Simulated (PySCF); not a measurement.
**Relativistic terms along the 10-electron series**

Hartree-Fock calculated with PySCF 2.14 for the closed shells 1s1/2, 2s1/2, 2p1/2, 2p3/2, each ion in its own even-tempered s, p basis with a Gaussian nucleus. DC is four-component Dirac-Coulomb; Gaunt and Breit enter at first order (for levels, after relaxing the spinors in their mean field); X2C-1e keeps the bare 1/r₁₂; QED is absent.

| ion | E(DC) (hartree) | DC − non-relativistic (hartree) | X2C-1e − DC (hartree) | Gaunt (hartree) | Breit (hartree) |
| --- | --- | --- | --- | --- | --- |
| P⁵⁺ | -335.206 | -0.8372 | 0.02714 | 0.07420 | 0.06906 |
| V¹³⁺ | -877.227 | -5.205 | 0.1080 | 0.3171 | 0.2917 |
| Ge²²⁺ | -1804.041 | -21.05 | 0.3071 | 0.9395 | 0.8601 |
| Nb³¹⁺ | -3077.894 | -59.91 | 0.6683 | 2.097 | 1.916 |
| Sb⁴¹⁺ | -4921.245 | -151.0 | 1.326 | 4.238 | 3.868 |
| Pr⁴⁹⁺ | -6741.565 | -281.6 | 2.106 | 6.786 | 6.193 |
| Dy⁵⁶⁺ | -8605.714 | -457.3 | 3.023 | 9.769 | 8.918 |
| Ir⁶⁷⁺ | -12099.074 | -901.4 | 5.049 | 16.22 | 14.83 |
| Ac⁷⁹⁺ | -16816.670 | -1741 | 8.427 | 26.44 | 24.22 |
| Sg⁹⁶⁺ | -25597.063 | -4042 | 16.98 | 49.20 | 45.30 |

Question: With what power of Z does each term grow between Z = 23 and Z = 106?

Answer: DC − non-relativistic: 4.36; X2C-1e − DC: 3.31; Gaunt: 3.30; Breit: 3.30. One-electron relativistic terms scale as Z⁴α² at low Z and faster as Zα grows; two-electron ones (picture change, Gaunt, Breit) as Z³α².

Cost: 10 timed runs behind this took 80 s to 3.6 min of wall time each (median 2.4 min), on one thread of various Arm Neoverse and Intel Xeon processors. The hosts were shared, so the times are rough.
